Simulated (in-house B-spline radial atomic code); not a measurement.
Ionisation energies with and without relativity, with size and susceptibility from the Dirac run. Dirac energy differences include first-order Breit, QED and recoil terms. NIST's values go from ground level to ground level; the uncertainty of those that are theory runs from under 0.1 % in few-electron ions to several per cent in heavy many-electron ones. Computed with an all-electron radial atomic-structure program (B-spline basis): non-relativistic Hartree-Fock and Dirac-Hartree-Fock, averages of the configuration (point nuclei without relativity, finite nuclei with it).

Some pairs differ by more than the removed electron.

| ion | configuration | configuration after | ionisation non-relativistic (eV) | ionisation Dirac Breit and QED (eV) | tabulated value (eV) | tabulated kind | radius at density 0.001 (bohr) | diamagnetic susceptibility (10⁻⁶ cm³/mol) |
| --- | --- | --- | --- | --- | --- | --- | --- | --- |
| V | [Ar] 3d3 4s2 | [Ar] 3d4 | 6.604 | 6.846 | 6.746187 | measured | 4.824 | -37.294 |
| Ru | [Kr] 4d7 5s1 | [Kr] 4d7 | 5.601 | 5.933 | 7.3605 | measured | 4.512 | -42.904 |
| Ba | [Xe] 6s2 | [Xe] 6s1 | 4.134 | 4.277 | 5.211665 | measured | 5.56 | -82.027 |
| Tb | [Xe] 4f9 6s2 | [Xe] 4f9 6s1 | 4.582 | 4.856 | 5.8638 | measured | 5.292 | -67.058 |
| Tm | [Xe] 4f13 6s2 | [Xe] 4f13 6s1 | 4.746 | 5.085 | 6.184402 | measured | 5.191 | -62.026 |
| Ta | [Xe] 4f14 5d3 6s2 | [Xe] 4f14 5d3 6s1 | 5.731 | 6.562 | 7.549571 | measured | 4.963 | -57.919 |
| Au | [Xe] 4f14 5d10 6s1 | [Xe] 4f14 5d10 | ? | ? | ? | measured | ? | ? |
| Cf | [Rn] 5f10 7s2 | [Rn] 5f10 7s1 | ? | ? | ? | measured | ? | ? |
| Es | [Rn] 5f11 7s2 | [Rn] 5f11 7s1 | 4.382 | 5.260 | 6.3684 | measured | 5.162 | -74.216 |

Problem. Fill in the row of Au.

Solution. ionisation non-relativistic (eV): 5.916; ionisation Dirac Breit and QED (eV): 7.655; tabulated value (eV): 9.225554; radius at density 0.001 (bohr): 4.285; diamagnetic susceptibility (10⁻⁶ cm³/mol): -47.484.

Problem. Fill in the row of Cf.

Solution. ionisation non-relativistic (eV): 4.349; ionisation Dirac Breit and QED (eV): 5.193; tabulated value (eV): 6.281878; radius at density 0.001 (bohr): 5.193; diamagnetic susceptibility (10⁻⁶ cm³/mol): -75.63.

Run times: 36 timed runs behind this took 0.05 to 3.4 s of wall time each (median 0.85 s), on one thread (processor not recorded).
